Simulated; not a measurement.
The gradient vanishes at this geometry of C2H6Si3 (point group Cs).

```xyz
11

Si     1.9993     1.9515     0.1536
Si     0.4473     0.4850     0.0290
C     -0.8973    -1.6756     0.0083
Si    -1.7836    -0.0423    -0.2978
C      0.4062    -1.3691     0.1994
H      1.7047     3.3872    -0.0369
H      3.4122     1.6074     0.4244
H     -1.2790    -2.6946     0.0412
H     -2.3948     0.1149    -1.6446
H     -2.7953     0.3415     0.7227
H      1.1803    -2.1060     0.4006
```
Charge 0, spin multiplicity 1.

Is this stationary point a minimum or a saddle point for PBE0/def2-TZVP, restricted? Give the evidence from the Hessian.

First-order saddle, 114i cm⁻¹. Harmonic wavenumbers (cm⁻¹): 114i, 112, 167, 300, 341, 378, 441, 486, 507, 591, 619, 697, 755, 759, 775, 893, 952, 1012, 1060, 1278, 1516, 2216, 2223, 2254, 2283, 3142, 3167. The lowest imaginary mode moves mainly H6, H7, Si2. Stepping along it and relaxing lowers the energy by 0.69 kcal/mol: the bonds are kept (that point against this one: another conformation, C–Si–Si–Si torsions 142° against 180°), and the point group is then C1 (minimum). Another start of this set ends 14.8 kcal/mol lower than the final point (bonds 3 C–H, 4 C–Si, 3 H–Si, 2 Si–Si; C1).
